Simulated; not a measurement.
The numbers below are computed, except where a source is named.
Ionisation ladder of gold, from Au LXVII to Au LXXIX. Each ion is in the ground configuration listed by NIST, and IE = E(next ion) - E(this ion), with E = 0 for the bare nucleus. Code: a radial shooting solver on a logarithmic mesh with Libxc functionals. Model: Dirac Kohn-Sham, BLYP, spin-unpolarised, spherical densities, finite nucleus; open shells fill j = l - 1/2 first; Fermi nuclear charge, rms radius 5.4371 fm.

[
 {"species": "Au LXVII", "configuration": "[Ne] 3s2 3p1", "E (hartree)": "-13720.3292", "IE, Delta-SCF (eV)": "7929.3", "-e(HOMO) (eV)": "7856.6", "HOMO": "3p1/2", "<r> HOMO (bohr)": "0.158", "IE, NIST (eV)": "7910", "kind": "theory", "error (eV)": "+19.3"},
 {"species": "Au LXVIII", "configuration": "[Ne] 3s2", "E (hartree)": "-13428.9326", "IE, Delta-SCF (eV)": "8242.6", "-e(HOMO) (eV)": "8176.0", "HOMO": "3s1/2", "<r> HOMO (bohr)": "0.168", "IE, NIST (eV)": "8210", "kind": "theory", "error (eV)": "+32.6"},
 {"species": "Au LXIX", "configuration": "[Ne] 3s1", "E (hartree)": "-13126.0230", "IE, Delta-SCF (eV)": "8373.4", "-e(HOMO) (eV)": "8308.7", "HOMO": "3s1/2", "<r> HOMO (bohr)": "0.167", "IE, NIST (eV)": "8360", "kind": "theory", "error (eV)": "+13.4"},
 {"species": "Au LXX", "configuration": "[Ne]", "E (hartree)": "-12818.3056", "IE, Delta-SCF (eV)": "18082.0", "-e(HOMO) (eV)": "17901.9", "HOMO": "2p3/2", "<r> HOMO (bohr)": "0.0652", "IE, NIST (eV)": "18040", "kind": "theory", "error (eV)": "+42.0"},
 {"species": "Au LXXI", "configuration": "[He] 2s2 2p5", "E (hartree)": "-12153.8041", "IE, Delta-SCF (eV)": "18443.3", "-e(HOMO) (eV)": "18262.4", "HOMO": "2p3/2", "<r> HOMO (bohr)": "0.0648", "IE, NIST (eV)": "18400", "kind": "theory", "error (eV)": "+43.3"},
 {"species": "Au LXXII", "configuration": "[He] 2s2 2p4", "E (hartree)": "-11476.0241", "IE, Delta-SCF (eV)": "18806.2", "-e(HOMO) (eV)": "18624.6", "HOMO": "2p3/2", "<r> HOMO (bohr)": "0.0644", "IE, NIST (eV)": "18790", "kind": "theory", "error (eV)": "+16.2"},
 {"species": "Au LXXIII", "configuration": "[He] 2s2 2p3", "E (hartree)": "-10784.9077", "IE, Delta-SCF (eV)": "19170.2", "-e(HOMO) (eV)": "18988.1", "HOMO": "2p3/2", "<r> HOMO (bohr)": "0.0641", "IE, NIST (eV)": "19150", "kind": "theory", "error (eV)": "+20.2"},
 {"species": "Au LXXIV", "configuration": "[He] 2s2 2p2", "E (hartree)": "-10080.4152", "IE, Delta-SCF (eV)": "21558", "-e(HOMO) (eV)": "21349", "HOMO": "2p1/2", "<r> HOMO (bohr)": "0.0558", "IE, NIST (eV)": "21470", "kind": "theory", "error (eV)": "+87.8"},
 {"species": "Au LXXV", "configuration": "[He] 2s2 2p1", "E (hartree)": "-9288.1793", "IE, Delta-SCF (eV)": "21975", "-e(HOMO) (eV)": "21767", "HOMO": "2p1/2", "<r> HOMO (bohr)": "0.0554", "IE, NIST (eV)": "21920", "kind": "theory", "error (eV)": "+55.3"},
 {"species": "Au LXXVI", "configuration": "[He] 2s2", "E (hartree)": "-8480.6018", "IE, Delta-SCF (eV)": "22583", "-e(HOMO) (eV)": "22418", "HOMO": "2s1/2", "<r> HOMO (bohr)": "0.0676", "IE, NIST (eV)": "22500", "kind": "theory", "error (eV)": "+83.3"},
 {"species": "Au LXXVII", "configuration": "[He] 2s1", "E (hartree)": "-7650.6794", "IE, Delta-SCF (eV)": "22900", "-e(HOMO) (eV)": "22746", "HOMO": "2s1/2", "<r> HOMO (bohr)": "0.0673", "IE, NIST (eV)": "22868.1", "kind": "theory", "error (eV)": "+32.3"},
 {"species": "Au LXXVIII", "configuration": "[He]", "E (hartree)": "-6809.1066", "IE, Delta-SCF (eV)": "91996", "-e(HOMO) (eV)": "91304", "HOMO": "1s1/2", "<r> HOMO (bohr)": "0.0168", "IE, NIST (eV)": "91515.8", "kind": "theory", "error (eV)": "+479.8"},
 {"species": "Au LXXIX", "configuration": "1s1", "E (hartree)": "-3428.3306", "IE, Delta-SCF (eV)": "93290", "-e(HOMO) (eV)": "92676", "HOMO": "1s1/2", "<r> HOMO (bohr)": "0.0167", "IE, NIST (eV)": "93254.6", "kind": "theory", "error (eV)": "+35.0"}
]

Reference values: NIST Atomic Spectra Database (exp. = measured, semi-emp. = semi-empirical, theory = theoretical value adopted there). The ionisation energy per charge of the ion left behind rises most, in proportion, at Au LXXVIII ([He]), from 297.41 to 1179.4 eV. Spin polarisation and multiplet splitting are left out, so open shells lie too high by an amount that depends on their filling.

Beside tabulated values, note that spin-unpolarised runs miss the spin-polarisation part of the exchange energy of open shells.

Timing: 13 timed runs behind this took 0.02 to 0.06 s of wall time each (median 0.04 s), on one thread (processor not recorded).
